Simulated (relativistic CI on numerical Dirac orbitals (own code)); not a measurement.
**Energy levels of Cf LXXIII**

These numbers are calculated, not measured: Dirac-Coulomb-Breit CI, separate exchange-only KLI orbitals for each configuration, QED by a radiative potential, unscaled Slater integrals (own radial code, finite nucleus).

Configurations in the expansion (outside the closed core [Ne]): 3s²3p⁶3d⁸, 3s²3p⁵3d⁹, 3s²3p⁴3d¹⁰, 3s3p⁶3d⁹, 3p⁶3d¹⁰, 3s3p⁵3d¹⁰, 3s²3p⁶3d⁷4s, 3s²3p⁶3d⁷4p, 3s²3p⁴3d⁹4s, 3s²3p⁶3d⁷4d, 3s²3p⁵3d⁸4s, 3s²3p⁶3d⁷4f, 3s²3p⁴3d⁹4p, 3s²3p⁴3d⁹4d, 3s²3p⁵3d⁸4p, 3s²3p⁶3d⁶4s², 3s3p⁵3d⁹4s, 3s²3p⁶3d⁶4s4p, 3s²3p⁵3d⁸4d, 3s3p⁵3d⁹4p, 3s²3p⁵3d⁸4f, 3s²3p⁶3d⁷5s, 3s3p⁶3d⁸4s, 3s²3p⁶3d⁶4s4d, 3s²3p⁶3d⁶4p², 3s3p⁵3d⁹4d, 3s²3p⁵3d⁷4s², 3s²3p⁶3d⁷5p, 3p⁶3d⁹4s, 3s²3p⁶3d⁶4p4d, 3s²3p⁶3d⁷5d, 3s3p⁶3d⁸4p, 3s²3p⁵3d⁷4s4p, 3s²3p⁶3d⁷5f, 3s²3p⁶3d⁷5g, 3p⁶3d⁹4p. Levels of other configurations are missing.

| No. | Configuration | Term | J | E (10³ cm⁻¹) | % | Next component (%) | Landé g | Lifetime (s) |
| --- | --- | --- | --- | --- | --- | --- | --- | --- |
| 41 | 3s²3p⁶3d⁷4p | ³D° | 2 | 27393.1 | 29 | 23 ³F° | 1.054 | 1.12e-11 |
| 42 | 3s²3p⁶3d⁷4p | ³P° | 2 | 27480.1 | 28 | 27 ³D° | 1.281 | 6.20e-12 |
| 43 | 3s²3p⁶3d⁷4p | ³F° | 3 | 27490.2 | 27 | 23 ³D° | 1.101 | 7.89e-12 |
| 44 | 3s²3p⁶3d⁷4s | ⁵F | 4 | 28026.6 | 72 | 10 ¹G | 1.258 | 2.45e-11 |
| 45 | 3s²3p⁶3d⁷4s | ³F | 3 | 28054.8 | 46 | 33 ⁵F | 1.056 | 9.29e-12 |
| 46 | 3s²3p⁶3d⁷4s | ⁵F | 5 | 28090.5 | 40 | 26 ³H | 1.193 | 2.20e-11 |
| 47 | 3s²3p⁶3d⁷4s | ³F | 4 | 28120.0 | 39 | 37 ³H | 1.018 | 8.41e-12 |
| 48 | 3s²3p⁶3d⁷4s | ⁵P | 2 | 28160.6 | 33 | 22 ³D | 1.282 | 1.22e-11 |
| 49 | 3s²3p⁶3d⁷4s | ³D | 1 | 28160.9 | 27 | 26 ³P | 1.109 | 1.55e-11 |
| 50 | 3s²3p⁶3d⁷4s | ⁵P | 3 | 28175.0 | 53 | 24 ³D | 1.445 | 2.52e-11 |
| 51 | 3s²3p⁶3d⁷4s | ³H | 6 | 28184.4 | 100 |  | 1.145 | 1.78e-11 |
| 52 | 3s²3p⁶3d⁷4s | ³P | 1 | 28198.6 | 48 | 23 ⁵P | 1.486 | 8.99e-12 |
| 53 | 3s²3p⁶3d⁷4s | ¹H | 5 | 28210.0 | 59 | 40 ³H | 0.992 | 9.02e-12 |
| 54 | 3s²3p⁶3d⁷4s | ³P | 0 | 28215.7 | 100 |  |  | 7.16e-12 |
| 55 | 3s²3p⁶3d⁷4s | ³P | 2 | 28217.8 | 45 | 18 ¹D | 1.242 | 6.66e-12 |
| 56 | 3s²3p⁶3d⁷4s | ³F | 4 | 28293.3 | 64 | 18 ³G | 1.154 | 1.34e-11 |
| 57 | 3s²3p⁶3d⁷4s | ³F | 3 | 28302.5 | 46 | 30 ³G | 0.956 | 1.16e-11 |
| 58 | 3s²3p⁶3d⁷4s | ¹F | 3 | 28340.3 | 41 | 30 ³D | 1.147 | 9.93e-12 |
| 59 | 3s²3p⁶3d⁷4s | ³F | 2 | 28344.9 | 58 | 19 ¹D | 0.859 | 9.48e-12 |
| 60 | 3s²3p⁶3d⁷4s | ³D | 1 | 28561.5 | 89 | 5 ¹P | 0.515 | 8.83e-12 |
| 61 | 3s²3p⁶3d⁷4s | ³D | 2 | 28572.8 | 53 | 36 ¹D | 1.100 | 6.43e-12 |
| 62 | 3s²3p⁶3d⁷4p | ⁵F° | 3 | 29304.2 | 30 | 24 ⁵D° | 1.213 | 7.82e-14 |
| 63 | 3s²3p⁶3d⁷4p | ⁵G° | 4 | 29305.2 | 35 | 23 ³G° | 1.083 | 3.20e-13 |
| 64 | 3s²3p⁶3d⁷4p | ³I° | 5 | 29367.1 | 28 | 26 ³G° | 1.057 | 3.69e-13 |
| 65 | 3s²3p⁶3d⁷4p | ⁵D° | 4 | 29383.4 | 24 | 24 ³F° | 1.148 | 3.23e-14 |
| 66 | 3s²3p⁶3d⁷4p | ³F° | 2 | 29425.9 | 31 | 20 ⁵G° | 0.969 | 2.01e-13 |
| 67 | 3s²3p⁶3d⁷4p | ³D° | 1 | 29426.6 | 38 | 28 ⁵D° | 0.975 | 1.63e-13 |
| 68 | 3s²3p⁶3d⁷4p | ⁵P° | 2 | 29437.7 | 21 | 19 ³D° | 1.439 | 4.36e-13 |
| 69 | 3s²3p⁶3d⁷4p | ³P° | 0 | 29445.1 | 43 | 40 ⁵D° |  | 1.14e-11 |
| 70 | 3s²3p⁶3d⁷4p | ³I° | 6 | 29454.9 | 39 | 33 ¹I° | 1.033 | 1.25e-11 |
| 71 | 3s²3p⁶3d⁷4p | ³G° | 5 | 29482.5 | 61 | 20 ³H° | 1.108 | 2.50e-14 |
| 72 | 3s²3p⁶3d⁷4p | ³D° | 3 | 29483.1 | 32 | 19 ⁵D° | 1.236 | 3.43e-14 |
| 73 | 3s²3p⁶3d⁷4p | ³D° | 1 | 29489.2 | 35 | 18 ⁵P° | 1.284 | 2.83e-14 |
| 74 | 3s²3p⁶3d⁷4p | ³G° | 4 | 29560.4 | 30 | 27 ¹G° | 0.999 | 1.56e-13 |
| 75 | 3s²3p⁶3d⁷4p | ³F° | 3 | 29570.3 | 33 | 27 ³G° | 1.027 | 7.80e-14 |
| 76 | 3s²3p⁶3d⁷4p | ³G° | 3 | 29614.0 | 30 | 28 ¹F° | 1.018 | 3.73e-14 |
| 77 | 3s²3p⁶3d⁷4p | ³F° | 2 | 29623.1 | 26 | 24 ³D° | 1.082 | 3.20e-14 |
| 78 | 3s²3p⁶3d⁷4p | ³F° | 2 | 29822.9 | 67 | 20 ¹D° | 0.772 | 3.48e-13 |
| 79 | 3s²3p⁶3d⁷4p | ³D° | 1 | 29864.5 | 45 | 31 ¹P° | 0.855 | 2.54e-14 |
| 80 | 3s²3p⁶3d⁷4s | ⁵F | 3 | 30179.7 | 47 | 26 ³D | 1.219 | 1.46e-11 |
| 81 | 3s²3p⁶3d⁷4s | ⁵F | 2 | 30187.4 | 54 | 14 ³F | 0.996 | 1.43e-11 |
| 82 | 3s²3p⁶3d⁷4s | ³F | 2 | 30243.0 | 37 | 32 ⁵P | 1.254 | 9.94e-12 |
| 83 | 3s²3p⁶3d⁷4s | ³P | 1 | 30244.0 | 41 | 32 ⁵F | 1.158 | 1.49e-11 |
| 84 | 3s²3p⁶3d⁷4s | ³G | 5 | 30273.6 | 38 | 30 ³H | 1.091 | 1.24e-11 |
| 85 | 3s²3p⁶3d⁷4s | ³H | 4 | 30275.8 | 47 | 33 ³G | 0.938 | 1.59e-11 |

Energies count from the lowest computed level; ° marks odd parity; lifetimes are radiative, by E1, M1, E2, M2 decay to levels of this space only.

The mean weight of the leading LS term, summed over parents, in these 45 levels is 45 %, and that of the leading jj configuration (from the same eigenvectors) 100 %, so jj coupling describes them better and the LS labels are nominal.

At this charge energies of transitions that change n are usually good to better than 1 %, and those within a shell (Δn = 0) to a few per cent.

LS names give the leading component of a level, which can be under half, so a name can repeat, a term be missing and a line seem to break the LS rules.

Cost: the calculation behind this took 18 s on one thread (processor not recorded).
